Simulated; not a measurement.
Reactions of CH6BFSn (`C[B](F)[SnH3]`).

Gas-phase electronic energies from the program, PBE0-D4/def2-TZVP geometries. CBS: MP2 limit from def2 TZ/QZ plus the TZ coupled-cluster correction, frozen cores. This one scheme is used for every species. DFT in def2-TZVPP. def2 core potentials past Kr. For I, Sn outer-core shells are correlated without core-valence functions, which leaves a few kJ/mol of doubt a bond. One conformer a species, not always the lowest.

| reaction | CCSD(T)/CBS(def2) (kcal/mol) |
| --- | --- |
| `C[B](F)[SnH3]` + `C=N` → `C=NB(C)F` + `[SnH4]` | -21.3 |
| `C[B](F)[SnH3]` + `FC(F)(F)O[SiH3]` → `FC(F)(F)[O][SnH3]` + `CB(F)[SiH3]` | ? |
| `C[B](F)[SnH3]` + `OCO` → `OC[O][SnH3]` + `CBF` | -5.2 |
| `C[B](F)[SnH3]` + HI → `CB(F)I` + `[SnH4]` | ? |
| `C[B](F)[SnH3]` → `FC[BH][SnH3]` | 57.7 |
| `C[B](F)[SnH3]` + `CC(O)Cl` → `C[CH](Cl)[SnH3]` + `CB(O)F` | ? |
| `C[B](F)[SnH3]` + ethanol → `OC[CH2][SnH3]` + `CBF` | 1.6 |
| `C[B](F)[SnH3]` + `C=C[O][AlH][OH]` → `C=C[O][AlH][SnH3]` + `CB(O)F` | -15.4 |
| `C[B](F)[SnH3]` + `BN` → `N[BH][SnH3]` + `CBF` | -2.5 |
| `C[B](F)[SnH3]` + NH₃ → `CB(N)F` + `[SnH4]` | -32.2 |

Question: Fill in the missing values. (An estimate is asked.)

Answer: Computed: `C[B](F)[SnH3]` + `FC(F)(F)O[SiH3]` → `FC(F)(F)[O][SnH3]` + `CB(F)[SiH3]`: +13.2 kcal/mol; `C[B](F)[SnH3]` + HI → `CB(F)I` + `[SnH4]`: -19.1 kcal/mol; `C[B](F)[SnH3]` + `CC(O)Cl` → `C[CH](Cl)[SnH3]` + `CB(O)F`: -47.2 kcal/mol.

Largest T1 diagnostic: 0.014, for `C=C[O][AlH][SnH3]`.

Wall times of runs on species here (2 to 12 atoms): PBE0-D4/def2-TZVPP single point (24 runs), 0.35 to 5.5 s each on 2 to 4 threads, plus one NVIDIA H100 GPU for one of the runs; PBE0-D4/def2-TZVP vibrational analysis (16 runs), 3.6 s to 3.3 min each on 2 to 4 threads. They ran on various AMD EPYC, Arm Neoverse and Intel Xeon processors (where recorded). Some hosts and some GPUs were shared, and the program was a development build.
